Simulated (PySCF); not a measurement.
## Property card for `CC(C)S[Si@H](O)C#C[SiH3]`

C5H12OSSi2.
SMILES with atom numbers: `[CH3:1][CH:2]([CH3:3])[S:4][Si@H:5]([OH:6])[C:7]#[C:8][SiH3:9]` (hydrogens: H10, H11, H12 on C1; H13 on C2; H14, H15, H16 on C3; H17 on Si5; H18 on O6; H19, H20, H21 on Si9)

Structural features include: alkyne, Si–H bond and C–Si bond.

From GFN2-xTB geometry:

```yaml
Point_group_of_the_GFN2-xTB_geometry: C1
Rotational_constants_A_B_C_of_the_GFN2-xTB_geometry: 1.025, 0.574, 0.414 GHz
```

PBE0/pcSseg-1 ground state and GIAO shieldings, non-relativistic (PySCF):

```yaml
Dipole_moment: 2.06 D
HOMO_energy: -6.89 eV
LUMO_energy: -0.95 eV
HOMO–LUMO_gap: 5.94 eV
Lowest_Hirshfeld_atomic_charge: -0.30 e on O6
Highest_Hirshfeld_atomic_charge: +0.40 e on Si5
13C_chemical_shifts_computed_TMS_as_zero_by_class: 121.7 (C7), 111.0 (C8), 41.0 (C2), 30.4 (C3), 27.8 (C1) ppm
1H_chemical_shifts_computed_TMS_as_zero_by_class: 5.34 (H17), 4.25 (H19/H20/H21), 3.25 (H13), 1.83 (H18), 1.42 (H10/H11/H12), 1.36 (H14/H15/H16) ppm
Isotropic_shieldings_of_nuclei_other_than_C_and_H_by_class: 300 (O6), 380 (Si5), 448 (Si9), 557 (S4) ppm
Mayer_bond_orders_between_heavy_atoms: C1–C2 1.03, C2–C3 1.00, C2–S4 1.01, S4–Si5 0.94, Si5–O6 1.08, Si5–C7 0.87, C7–C8 2.50, C8–Si9 0.96
```

Monoisotopic mass (most abundant isotopes): 176.0147 u.

With B = h/(8π²I), that is 505.379 GHz u Å² over I, the principal moments of inertia are 493.0, 879.7 and 1220.0 u Å² (most abundant isotopes). A dipole of 2.06 D is allowed in C1, and pure rotational transitions are dipole-allowed. The rotational constants make it an asymmetric top with κ = (2B − A − C)/(A − C) = -0.48, nearer the prolate limit (−1). In atomic units the dipole is 0.81 e·bohr (1 au = 2.5417 D).

One conformer (not necessarily the lowest) at the GFN2-xTB geometry, without solvent or vibrations. NMR classes are plain means over equivalent atoms (diastereotopic ones count apart unless rotation or inversion swaps them), as if these changed places fast; in this geometry the members of some classes differ.

For the NMR shielding job (PBE0/pcSseg-1), the run took 2.0 min of wall time (grids of density and orbitals included) on one thread of an Arm Neoverse N1, on a shared host, and the process peaked at 1.1 GiB of memory.

Conformer computed: `[CH3:1][CH:2]([CH3:3])[S:4][Si@H:5]([OH:6])[C:7]#[C:8][SiH3:9]`: C1–C2–S4–Si5 -154°, C2–S4–Si5–O6 173°, H–O6–Si5–S4 -34°.
